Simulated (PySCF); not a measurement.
Level of theory: PySCF 2.14.0 with PBE-D3(BJ)/def2-TZVP // B3LYP-D3(BJ)/def2-TZVP. The molecule is 1,3-dioxole (C3H4O2) with a planar ring. The gas-phase molecule is slightly puckered; all results below are for the planar form, which this run does not test for being a minimum.

```python
import json, numpy as np
from pyscf import gto, dft
from fastk import lowrank_exchange
atoms = """
C      0.939100     0.673360    -0.169820
C      0.975440    -0.641600    -0.031830
O     -0.297890    -1.150520     0.154870
C     -1.172380    -0.019450     0.123480
O     -0.361190     1.139590    -0.085460
H      1.710560     1.403840    -0.328440
H      1.786570    -1.345820    -0.039890
H     -1.697810     0.066410     1.080050
H     -1.882410    -0.125800    -0.702970
"""
def scf(charge, spin, dm0=None):
    mol = gto.M(atom=atoms, basis='def2-tzvp', ecp={}, charge=charge, spin=spin, verbose=4, max_memory=5040)
    mf = dft.KS(mol, xc='pbe').density_fit(auxbasis="def2-universal-jkfit")
    mf.disp = 'd3bj'
    mf.grids.level = 3
    mf.conv_tol = 1e-8
    mf.max_cycle = 60
    mf.kernel(dm0)
    if not mf.converged:
        mf = mf.newton().run(mf.mo_coeff, mf.mo_occ).undo_soscf()
    return mf
mf = scf(0, 0)
lowrank_exchange(mf)  # same exchange matrices as the stock routine, built faster for response steps
e, occ = np.ravel(mf.mo_energy), np.ravel(mf.mo_occ)
ev = 27.211386245988
occupied, empty = np.sort(e[occ > 0]) * ev, np.sort(e[occ == 0]) * ev
print("highest occupied levels (eV):", np.round(occupied[-6:], 3))
print("lowest empty levels (eV):", np.round(empty[:6], 3))
res = dict(converged=bool(mf.converged), energy=mf.e_tot, dispersion=float(mf.get_dispersion()) if mf.do_disp() else 0.0, nlc=bool(mf.do_nlc()), nao=mf.mol.nao, cycles=mf.cycles,
           occupied=occupied[-8:].tolist(), empty=empty[:8].tolist(), dipole=mf.dip_moment().tolist(), s2=float(mf.spin_square()[0]),
           mulliken=mf.mulliken_pop(verbose=3)[1].tolist(), meta_lowdin=mf.mulliken_meta(verbose=3)[1].tolist())
mf.grids = dft.gen_grid.Grids(mf.mol).set(level=1).build()  # coarser grid for the response steps
for singlet, n in ((True, 6), (False, 3)):
    td = mf.TDA(); td.singlet = singlet; td.nstates = n; td.conv_tol = 1e-4; td.kernel(); td.analyze(verbose=3)
    res["singlets" if singlet else "triplets"] = dict(e=(td.e * ev).tolist(), converged=np.ravel(td.converged).tolist(), f=td.oscillator_strength().tolist() if singlet else None)
dm = mf.make_rdm1()
res["vertical"] = []
for charge, spin in [(1, 1)]:
    ion = scf(charge, spin, np.array([dm / 2, dm / 2]) if dm.ndim == 2 else dm.sum(0))
    res["vertical"].append(dict(charge=charge, spin=spin, energy=ion.e_tot, converged=bool(ion.converged), s2=float(ion.spin_square()[0]), homo=float(np.ravel(ion.mo_energy)[np.ravel(ion.mo_occ) > 0].max() * ev)))
json.dump(res, open("result.json", "w"))
```

Output (fastk is a local helper that only speeds up exchange builds; the second block of atomic charges is the meta-Löwdin one):

```
nuclear repulsion = 177.761834512848
number of shells = 71
number of NR pGTOs = 262
number of NR cGTOs = 179
basis = def2-tzvp
ecp = {}

******** <class 'pyscf.df.df_jk.DFRKS'> ********
method = DFRKS
initial guess = minao
damping factor = 0
level_shift factor = 0
DIIS = <class 'pyscf.scf.diis.CDIIS'>
diis_start_cycle = 1
diis_space = 8
diis_damp = 0
SCF conv_tol = 1e-08
SCF conv_tol_grad = None
SCF max_cycles = 60
direct_scf = False
XC library pyscf.dft.libxc version 7.1.2
    S. Lehtola, C. Steigemann, M. J. T. Oliveira, and M. A. L. Marques,  SoftwareX 7, 1–5 (2018)
XC functionals = pbe
    J. P. Perdew, K. Burke, and M. Ernzerhof,  Phys. Rev. Lett. 77, 3865 (1996)
    J. P. Perdew, K. Burke, and M. Ernzerhof,  Phys. Rev. Lett. 78, 1396 (1997)
    J. P. Perdew, K. Burke, and M. Ernzerhof,  Phys. Rev. Lett. 77, 3865 (1996)
    J. P. Perdew, K. Burke, and M. Ernzerhof,  Phys. Rev. Lett. 78, 1396 (1997)
radial grids:
    Treutler-Ahlrichs [JCP 102, 346 (1995); DOI:10.1063/1.469408] (M4) radial grids

becke partition: Becke, JCP 88, 2547 (1988); DOI:10.1063/1.454033
grids dens level: 3
symmetrized grids: False
small_rho_cutoff = 0
Initial guess from minao.
tot grids = 109752
Calc dispersion correction with DFTD3.
Parameters: xc=pbe, version=d3bj, atm=False
init E= -267.601304344908
  HOMO = -0.247734146700608  LUMO = -0.0606583071145153  gap/eV = 5.09059
cycle= 1 E= -266.820831554989  delta_E= 0.78  |g|= 0.765  |ddm|= 2.39
  HOMO = -0.0673304101658942  LUMO = 0.0457970823993892  gap/eV = 3.07836
cycle= 2 E= -266.495933876422  delta_E= 0.325  |g|= 1.53  |ddm|= 2.09
  HOMO = -0.157940357477457  LUMO = 0.00955281102947225  gap/eV = 4.55772
cycle= 3 E= -266.917703174549  delta_E= -0.422  |g|= 0.178  |ddm|= 1.62
  HOMO = -0.170967206674373  LUMO = -0.0116133270545937  gap/eV = 4.33624
cycle= 4 E= -266.923690815137  delta_E= -0.00599  |g|= 0.0644  |ddm|= 0.138
  HOMO = -0.165474028848664  LUMO = -0.00308833595790858  gap/eV = 4.41874
cycle= 5 E= -266.924631058996  delta_E= -0.00094  |g|= 0.0174  |ddm|= 0.055
  HOMO = -0.165333418109899  LUMO = -0.00364043718636609  gap/eV = 4.39989
cycle= 6 E= -266.924693784921  delta_E= -6.27e-05  |g|= 0.00427  |ddm|= 0.0124
  HOMO = -0.165672744756399  LUMO = -0.0038895245042454  gap/eV = 4.40235
cycle= 7 E= -266.924697915134  delta_E= -4.13e-06  |g|= 0.000733  |ddm|= 0.00383
  HOMO = -0.165637573889637  LUMO = -0.00386821011851879  gap/eV = 4.40197
cycle= 8 E= -266.924698027132  delta_E= -1.12e-07  |g|= 9.17e-05  |ddm|= 0.000511
  HOMO = -0.165639951107678  LUMO = -0.00386364375149739  gap/eV = 4.40216
cycle= 9 E= -266.92469802625  delta_E= 8.83e-10  |g|= 0.000115  |ddm|= 0.000142
  HOMO = -0.165640419587984  LUMO = -0.00386389724062397  gap/eV = 4.40216
cycle= 10 E= -266.924698029273  delta_E= -3.02e-09  |g|= 1.41e-05  |ddm|= 9.26e-05
  HOMO = -0.165640798293669  LUMO = -0.0038655944126198  gap/eV = 4.40213
Extra cycle  E= -266.924698028969  delta_E= 3.04e-10  |g|= 3.91e-05  |ddm|= 3.95e-05
converged SCF energy = -266.924698028969
highest occupied levels (eV): [-11.033  -9.425  -8.656  -8.638  -8.375  -4.507]
lowest empty levels (eV): [-0.105  1.031  1.275  1.646  1.759  2.171]
Calc dispersion correction with DFTD3.
Parameters: xc=pbe, version=d3bj, atm=False
Dipole moment(X, Y, Z, Debye):  0.33863,  0.00586, -0.03567
 ** Mulliken atomic charges  **
charge of    0C =     -0.05645
charge of    1C =     -0.05640
charge of    2O =     -0.22946
charge of    3C =      0.12010
charge of    4O =     -0.22944
charge of    5H =      0.13529
charge of    6H =      0.13529
charge of    7H =      0.09055
charge of    8H =      0.09052
 ** Mulliken atomic charges  **
charge of    0C =     -0.01698
charge of    1C =     -0.01702
charge of    2O =     -0.33004
charge of    3C =      0.16692
charge of    4O =     -0.33002
charge of    5H =      0.14939
charge of    6H =      0.14939
charge of    7H =      0.11418
charge of    8H =      0.11418
tot grids = 35792

******** <class 'pyscf.tdscf.rks.TDA'> for <class 'pyscf.df.df_jk.DFRKS'> ********
nstates = 6 singlet
deg_eia_thresh = 1.000e-03
wfnsym = None
conv_tol = 0.0001
eigh lindep = 1e-12
eigh level_shift = 0
eigh max_cycle = 100

Excitation energies (eV)
[5.57072103 5.87920634 5.91520171 6.1735609  6.41486527 6.72937234]

** Singlet excitation energies and oscillator strengths **
Excited State   1:      5.57072 eV    222.56 nm  f=0.0386
Excited State   2:      5.87921 eV    210.89 nm  f=0.1195
Excited State   3:      5.91520 eV    209.60 nm  f=0.0000
Excited State   4:      6.17356 eV    200.83 nm  f=0.0001
Excited State   5:      6.41487 eV    193.28 nm  f=0.0023
Excited State   6:      6.72937 eV    184.24 nm  f=0.0000

******** <class 'pyscf.tdscf.rks.TDA'> for <class 'pyscf.df.df_jk.DFRKS'> ********
nstates = 3 triplet
deg_eia_thresh = 1.000e-03
wfnsym = None
conv_tol = 0.0001
eigh lindep = 1e-12
eigh level_shift = 0
eigh max_cycle = 100

Excitation energies (eV)
[3.70404725 5.40523946 5.63010318]

** Triplet excitation energies and oscillator strengths **
Excited State   1:      3.70405 eV    334.73 nm  f=0.0000
Excited State   2:      5.40524 eV    229.38 nm  f=0.0000
Excited State   3:      5.63010 eV    220.22 nm  f=0.0000

nuclear repulsion = 177.761834512848
number of shells = 71
number of NR pGTOs = 262
number of NR cGTOs = 179
basis = def2-tzvp
ecp = {}

******** <class 'pyscf.df.df_jk.DFUKS'> ********
method = DFUKS
initial guess = minao
damping factor = 0
level_shift factor = 0
DIIS = <class 'pyscf.scf.diis.CDIIS'>
diis_start_cycle = 1
diis_space = 8
diis_damp = 0
SCF conv_tol = 1e-08
SCF conv_tol_grad = None
SCF max_cycles = 60
direct_scf = False
number electrons alpha = 19  beta = 18
XC library pyscf.dft.libxc version 7.1.2
    S. Lehtola, C. Steigemann, M. J. T. Oliveira, and M. A. L. Marques,  SoftwareX 7, 1–5 (2018)
XC functionals = pbe
    J. P. Perdew, K. Burke, and M. Ernzerhof,  Phys. Rev. Lett. 77, 3865 (1996)
    J. P. Perdew, K. Burke, and M. Ernzerhof,  Phys. Rev. Lett. 78, 1396 (1997)
    J. P. Perdew, K. Burke, and M. Ernzerhof,  Phys. Rev. Lett. 77, 3865 (1996)
    J. P. Perdew, K. Burke, and M. Ernzerhof,  Phys. Rev. Lett. 78, 1396 (1997)
radial grids:
    Treutler-Ahlrichs [JCP 102, 346 (1995); DOI:10.1063/1.469408] (M4) radial grids

becke partition: Becke, JCP 88, 2547 (1988); DOI:10.1063/1.454033
grids dens level: 3
symmetrized grids: False
small_rho_cutoff = 0
tot grids = 109752
Calc dispersion correction with DFTD3.
Parameters: xc=pbe, version=d3bj, atm=False
init E= -266.924698028969
  alpha nocc = 19  HOMO = -0.165641009106523  LUMO = -0.00386401762341393
  beta  nocc = 18  HOMO = -0.307790457922959  LUMO = -0.165641009106523

WARN: HOMO -0.165641009106523 >= LUMO -0.165641009106523

cycle= 1 E= -266.595544841197  delta_E= 0.329  |g|= 0.264  |ddm|= 0.645
  alpha nocc = 19  HOMO = -0.52191735828297  LUMO = -0.318830891743435
  beta  nocc = 18  HOMO = -0.617429694035089  LUMO = -0.49455317646806
  HOMO = -0.521917358283  LUMO = -0.494553176468  gap/eV = 0.74462
cycle= 2 E= -266.571911886607  delta_E= 0.0236  |g|= 0.39  |ddm|= 0.552
  alpha nocc = 19  HOMO = -0.458323352112338  LUMO = -0.263613974226505
  beta  nocc = 18  HOMO = -0.575235563129172  LUMO = -0.429407955023112
  HOMO = -0.458323352112  LUMO = -0.429407955023  gap/eV = 0.78683
cycle= 3 E= -266.631173610187  delta_E= -0.0593  |g|= 0.0784  |ddm|= 0.221
  alpha nocc = 19  HOMO = -0.45088596090519  LUMO = -0.250740681988002
  beta  nocc = 18  HOMO = -0.567349133300285  LUMO = -0.420909442256171
  HOMO = -0.450885960905  LUMO = -0.420909442256  gap/eV = 0.81570
cycle= 4 E= -266.633055213608  delta_E= -0.00188  |g|= 0.0416  |ddm|= 0.0576
  alpha nocc = 19  HOMO = -0.449031802515396  LUMO = -0.251640380442819
  beta  nocc = 18  HOMO = -0.56467382949653  LUMO = -0.418162988589625
  HOMO = -0.449031802515  LUMO = -0.41816298859  gap/eV = 0.83998
cycle= 5 E= -266.633595536578  delta_E= -0.00054  |g|= 0.0181  |ddm|= 0.0298
  alpha nocc = 19  HOMO = -0.448992115645666  LUMO = -0.250212081320115
  beta  nocc = 18  HOMO = -0.565184154461493  LUMO = -0.417820611771429
  HOMO = -0.448992115646  LUMO = -0.417820611771  gap/eV = 0.84822
cycle= 6 E= -266.633765386825  delta_E= -0.00017  |g|= 0.00244  |ddm|= 0.012
  alpha nocc = 19  HOMO = -0.449116521093888  LUMO = -0.250302354397217
  beta  nocc = 18  HOMO = -0.565215556564637  LUMO = -0.417762873230693
  HOMO = -0.449116521094  LUMO = -0.417762873231  gap/eV = 0.85318
cycle= 7 E= -266.633767960875  delta_E= -2.57e-06  |g|= 0.000683  |ddm|= 0.00181
  alpha nocc = 19  HOMO = -0.449200052232769  LUMO = -0.250330087322492
  beta  nocc = 18  HOMO = -0.565246918913402  LUMO = -0.417782095285268
  HOMO = -0.449200052233  LUMO = -0.417782095285  gap/eV = 0.85493
cycle= 8 E= -266.63376802512  delta_E= -6.42e-08  |g|= 0.000635  |ddm|= 0.000649
  alpha nocc = 19  HOMO = -0.449208152662258  LUMO = -0.250334428026221
  beta  nocc = 18  HOMO = -0.565249469170874  LUMO = -0.417784825548733
  HOMO = -0.449208152662  LUMO = -0.417784825549  gap/eV = 0.85507
cycle= 9 E= -266.633768168921  delta_E= -1.44e-07  |g|= 0.000196  |ddm|= 0.00041
  alpha nocc = 19  HOMO = -0.449218421661055  LUMO = -0.250342983151167
  beta  nocc = 18  HOMO = -0.565252378870595  LUMO = -0.417789049439346
  HOMO = -0.449218421661  LUMO = -0.417789049439  gap/eV = 0.85524
cycle= 10 E= -266.633768185244  delta_E= -1.63e-08  |g|= 2.55e-05  |ddm|= 0.00013
  alpha nocc = 19  HOMO = -0.449215683671866  LUMO = -0.25033992935596
  beta  nocc = 18  HOMO = -0.565252981080343  LUMO = -0.417786045655262
  HOMO = -0.449215683672  LUMO = -0.417786045655  gap/eV = 0.85524
cycle= 11 E= -266.633768185699  delta_E= -4.54e-10  |g|= 6.2e-06  |ddm|= 2.93e-05
  alpha nocc = 19  HOMO = -0.449217123593733  LUMO = -0.250342126358309
  beta  nocc = 18  HOMO = -0.565253740618681  LUMO = -0.417787832175271
  HOMO = -0.449217123594  LUMO = -0.417787832175  gap/eV = 0.85523
Extra cycle  E= -266.633768185701  delta_E= -2.67e-12  |g|= 7.25e-06  |ddm|= 1.06e-05
converged SCF energy = -266.633768185701  <S^2> = 0.7515631  2S+1 = 2.0015625
```

Cost: roughly 70 core-seconds.
